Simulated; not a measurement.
Relaxation of Na(OH) (multiplicity 1; pre-relaxed with r2SCANh/def2-TZVP). Method: frozen-core CCSD(T)/def2-TZVP, restricted.

Input:
```yaml
crystal:
  periodic: [false, false, false]
  atoms:
    - { symbol: Na, position_ang: [-1.078691, -0.786413, -0.889571] }
    - { symbol: O, position_ang: [0.219962, 0.159409, 0.181212] }
    - { symbol: H, position_ang: [0.858729, 0.626904, 0.708258] }
basis:
  gaussian: { orbitals: def2-TZVP }
correlation:
  method: ccsd_t
scf:
  omitted_lower_state_checks: [cluster_reference, increment]
magnetization:
  spin_polarized: false
relax:
  f_tol: 0.004
  max_steps: 150
  escape_saddle: false
```

Output:

```
[...]
cycle  11  -11.79314567 eV  change    1.1e-5 eV  update   4.7e-6  0.07 s
perturbative tasks: 0 of 1200
perturbative tasks: 64 of 1200
perturbative tasks: 128 of 1200
perturbative tasks: 192 of 1200
perturbative tasks: 256 of 1200
perturbative tasks: 320 of 1200
perturbative tasks: 384 of 1200
perturbative tasks: 448 of 1200
perturbative tasks: 512 of 1200
perturbative tasks: 576 of 1200
perturbative tasks: 640 of 1200
perturbative tasks: 704 of 1200
perturbative tasks: 768 of 1200
perturbative tasks: 832 of 1200
perturbative tasks: 896 of 1200
perturbative tasks: 960 of 1200
perturbative tasks: 1024 of 1200
perturbative tasks: 1088 of 1200
perturbative tasks: 1152 of 1200
perturbative correction -0.28921260 eV, -0.0106283671 hartree
the calculation of the forces begins
relax step   1: F+E_penalty+E_count = -6470.24453226 eV  Δ(F+E_penalty+E_count) = +0.000e0 eV  max|allowed force component| = 1.790e-1 eV/Å  Δτ_max = 0.0000 Å  (37 SCF iters, accepted)
these checks for a lower state are left out or cut short: starts, cluster_reference, orbital_swaps, neighbouring_geometries, increment
integrals: 0.04 GiB planned
581 factors; integrals over basis functions are off by at most 2.6e-4 eV
mean field: 0.10 GiB planned
mean field evaluation 16: about -6458.1586 eV, gradient 2.3e-1 eV
mean field -6458.15868348 eV, -237.3329541206 hartree, gradient 7.8e-7 eV, S^2 0.000000; 0 other end points of the search recorded, 0 dependent functions left out
2 core orbitals not correlated
reference -6458.15868348 eV, -237.3329541206 hartree; 8, 8 occupied and 59, 59 virtual orbitals, 581 factors
densities: 0.21 GiB planned
second order -11.65755320 eV of doubles, -0.00000000 eV of singles
coupled cluster: 0.16 GiB planned
cycle   1  -11.55580213 eV  change    1.0e-1 eV  update   7.1e-2  0.10 s
cycle   2  -11.74035985 eV  change   -1.8e-1 eV  update   2.4e-2  0.10 s
cycle   3  -11.79655509 eV  change   -5.6e-2 eV  update   1.3e-2  0.11 s
cycle   4  -11.80042647 eV  change   -3.9e-3 eV  update   5.0e-3  0.10 s
cycle   5  -11.79695073 eV  change    3.5e-3 eV  update   2.3e-3  0.11 s
cycle   6  -11.79676821 eV  change    1.8e-4 eV  update   1.1e-3  0.10 s
cycle   7  -11.79687112 eV  change   -1.0e-4 eV  update   3.7e-4  0.10 s
cycle   8  -11.79674617 eV  change    1.2e-4 eV  update   1.3e-4  0.09 s
cycle   9  -11.79670490 eV  change    4.1e-5 eV  update   4.2e-5  0.11 s
cycle  10  -11.79671531 eV  change   -1.0e-5 eV  update   1.2e-5  0.10 s
cycle  11  -11.79670437 eV  change    1.1e-5 eV  update   4.7e-6  0.09 s
perturbative tasks: 0 of 1200
perturbative tasks: 64 of 1200
perturbative tasks: 128 of 1200
perturbative tasks: 192 of 1200
perturbative tasks: 256 of 1200
perturbative tasks: 320 of 1200
perturbative tasks: 384 of 1200
perturbative tasks: 448 of 1200
perturbative tasks: 512 of 1200
perturbative tasks: 576 of 1200
perturbative tasks: 640 of 1200
perturbative tasks: 704 of 1200
perturbative tasks: 768 of 1200
perturbative tasks: 832 of 1200
perturbative tasks: 896 of 1200
perturbative tasks: 960 of 1200
perturbative tasks: 1024 of 1200
perturbative tasks: 1088 of 1200
perturbative tasks: 1152 of 1200
perturbative correction -0.28962595 eV, -0.0106435575 hartree
the calculation of the forces begins
relax step   2: F+E_penalty+E_count = -6470.24501380 eV  Δ(F+E_penalty+E_count) = -4.815e-4 eV  max|allowed force component| = 4.843e-2 eV/Å  Δτ_max = 0.0016 Å  (31 SCF iters, accepted)
these checks for a lower state are left out or cut short: starts, cluster_reference, orbital_swaps, neighbouring_geometries, increment
integrals: 0.04 GiB planned
581 factors; integrals over basis functions are off by at most 2.6e-4 eV
mean field: 0.10 GiB planned
mean field -6458.15748748 eV, -237.3329101684 hartree, gradient 2.2e-6 eV, S^2 0.000000; 0 other end points of the search recorded, 0 dependent functions left out
2 core orbitals not correlated
reference -6458.15748748 eV, -237.3329101684 hartree; 8, 8 occupied and 59, 59 virtual orbitals, 581 factors
densities: 0.21 GiB planned
second order -11.65875893 eV of doubles, -0.00000000 eV of singles
coupled cluster: 0.16 GiB planned
cycle   1  -11.55677331 eV  change    1.0e-1 eV  update   7.1e-2  0.07 s
cycle   2  -11.74146584 eV  change   -1.8e-1 eV  update   2.4e-2  0.08 s
cycle   3  -11.79768965 eV  change   -5.6e-2 eV  update   1.3e-2  0.08 s
cycle   4  -11.80155014 eV  change   -3.9e-3 eV  update   5.0e-3  0.09 s
cycle   5  -11.79808080 eV  change    3.5e-3 eV  update   2.3e-3  0.09 s
cycle   6  -11.79790111 eV  change    1.8e-4 eV  update   1.1e-3  0.09 s
cycle   7  -11.79800343 eV  change   -1.0e-4 eV  update   3.7e-4  0.13 s
cycle   8  -11.79787813 eV  change    1.3e-4 eV  update   1.3e-4  0.11 s
cycle   9  -11.79783688 eV  change    4.1e-5 eV  update   4.2e-5  0.10 s
cycle  10  -11.79784737 eV  change   -1.0e-5 eV  update   1.2e-5  0.09 s
cycle  11  -11.79783645 eV  change    1.1e-5 eV  update   4.7e-6  0.09 s
perturbative tasks: 0 of 1200
perturbative tasks: 64 of 1200
perturbative tasks: 128 of 1200
perturbative tasks: 192 of 1200
perturbative tasks: 256 of 1200
perturbative tasks: 320 of 1200
perturbative tasks: 384 of 1200
perturbative tasks: 448 of 1200
perturbative tasks: 512 of 1200
perturbative tasks: 576 of 1200
perturbative tasks: 640 of 1200
perturbative tasks: 704 of 1200
perturbative tasks: 768 of 1200
perturbative tasks: 832 of 1200
perturbative tasks: 896 of 1200
perturbative tasks: 960 of 1200
perturbative tasks: 1024 of 1200
perturbative tasks: 1088 of 1200
perturbative tasks: 1152 of 1200
perturbative correction -0.28973397 eV, -0.0106475271 hartree
the calculation of the forces begins
mean field evaluation 32: about -6458.1575 eV, gradient 2.2e-6 eV
relax step   3: F+E_penalty+E_count = -6470.24505790 eV  Δ(F+E_penalty+E_count) = -4.410e-5 eV  max|allowed force component| = 3.026e-3 eV/Å  Δτ_max = 0.0009 Å  (30 SCF iters, accepted)
these checks for a lower state are left out or cut short: cluster_reference, increment
integrals: 0.04 GiB planned
581 factors; integrals over basis functions are off by at most 2.6e-4 eV
mean field: 0.10 GiB planned
mean field -6458.15748748 eV, -237.3329101684 hartree, gradient 2.2e-6 eV, S^2 0.000000; 1 other end points of the search recorded, 0 dependent functions left out
2 core orbitals not correlated
reference -6458.15748748 eV, -237.3329101684 hartree; 8, 8 occupied and 59, 59 virtual orbitals, 581 factors
densities: 0.21 GiB planned
second order -11.65875893 eV of doubles, -0.00000000 eV of singles
coupled cluster: 0.16 GiB planned
cycle   1  -11.55677331 eV  change    1.0e-1 eV  update   7.1e-2  0.10 s
cycle   2  -11.74146584 eV  change   -1.8e-1 eV  update   2.4e-2  0.09 s
cycle   3  -11.79768965 eV  change   -5.6e-2 eV  update   1.3e-2  0.11 s
cycle   4  -11.80155014 eV  change   -3.9e-3 eV  update   5.0e-3  0.09 s
cycle   5  -11.79808080 eV  change    3.5e-3 eV  update   2.3e-3  0.10 s
cycle   6  -11.79790111 eV  change    1.8e-4 eV  update   1.1e-3  0.10 s
cycle   7  -11.79800343 eV  change   -1.0e-4 eV  update   3.7e-4  0.09 s
cycle   8  -11.79787814 eV  change    1.3e-4 eV  update   1.3e-4  0.09 s
cycle   9  -11.79783688 eV  change    4.1e-5 eV  update   4.2e-5  0.10 s
cycle  10  -11.79784736 eV  change   -1.0e-5 eV  update   1.2e-5  0.10 s
cycle  11  -11.79783645 eV  change    1.1e-5 eV  update   4.7e-6  0.09 s
perturbative tasks: 0 of 1200
perturbative tasks: 64 of 1200
perturbative tasks: 128 of 1200
perturbative tasks: 192 of 1200
perturbative tasks: 256 of 1200
perturbative tasks: 320 of 1200
perturbative tasks: 384 of 1200
perturbative tasks: 448 of 1200
perturbative tasks: 512 of 1200
perturbative tasks: 576 of 1200
perturbative tasks: 640 of 1200
perturbative tasks: 704 of 1200
perturbative tasks: 768 of 1200
perturbative tasks: 832 of 1200
perturbative tasks: 896 of 1200
perturbative tasks: 960 of 1200
perturbative tasks: 1024 of 1200
perturbative tasks: 1088 of 1200
perturbative tasks: 1152 of 1200
perturbative correction -0.28973397 eV, -0.0106475271 hartree
the calculation of the forces begins
Total energy: -6470.24505790 eV, -237.7771201881 hartree
Atom 0 at    -1.078082    -0.786006    -0.889075 Å, force     0.003026     0.001960     0.002456 eV/Å
Atom 1 at     0.218255     0.158277     0.179822 Å, force    -0.001939    -0.000672    -0.001481 eV/Å
Atom 2 at     0.859827     0.627629     0.709151 Å, force    -0.001087    -0.001288    -0.000975 eV/Å
Dipole moment:    -0.884694    -0.643973    -0.729403 e Å
Checks for a lower state left out: cluster_reference, increment
```

Vibrations at the relaxed geometry, end of the output:

```
perturbative tasks: 192 of 1200
perturbative tasks: 256 of 1200
perturbative tasks: 320 of 1200
perturbative tasks: 384 of 1200
perturbative tasks: 448 of 1200
perturbative tasks: 512 of 1200
perturbative tasks: 576 of 1200
perturbative tasks: 640 of 1200
perturbative tasks: 704 of 1200
perturbative tasks: 768 of 1200
perturbative tasks: 832 of 1200
perturbative tasks: 896 of 1200
perturbative tasks: 960 of 1200
perturbative tasks: 1024 of 1200
perturbative tasks: 1088 of 1200
perturbative tasks: 1152 of 1200
perturbative correction -0.28985320 eV, -0.0106519085 hartree
the calculation of the forces begins
Total energy: -6470.24505803 eV, -237.7771201932 hartree
Atom 0 at    -1.078082    -0.786006    -0.889075 Å, force     0.003026     0.001961     0.002457 eV/Å
Atom 1 at     0.218255     0.158277     0.179822 Å, force    -0.001941    -0.000674    -0.001483 eV/Å
Atom 2 at     0.859827     0.627629     0.709151 Å, force    -0.001086    -0.001287    -0.000974 eV/Å
Dipole moment:    -0.884694    -0.643973    -0.729403 e Å
Vibrations: 276.31 276.44 586.67 3937.66 cm⁻¹, zero-point energy 0.314739 eV
Checks for a lower state left out: cluster_reference, increment
```

Outcome: the intended bonds are there; minimum. Frozen core orbitals: 2, fewer than the noble-gas cores hold. No other multiplicity that converged ends lower. Bonds are judged by distance (1.2 times the sum of covalent radii, 1.32 for bridging hydrogen, 1.5 where pieces are held stiffly; atoms across a flat four-ring of two O, N, S or halogen bridges, and doubly bridged s-block atoms, are not joined).
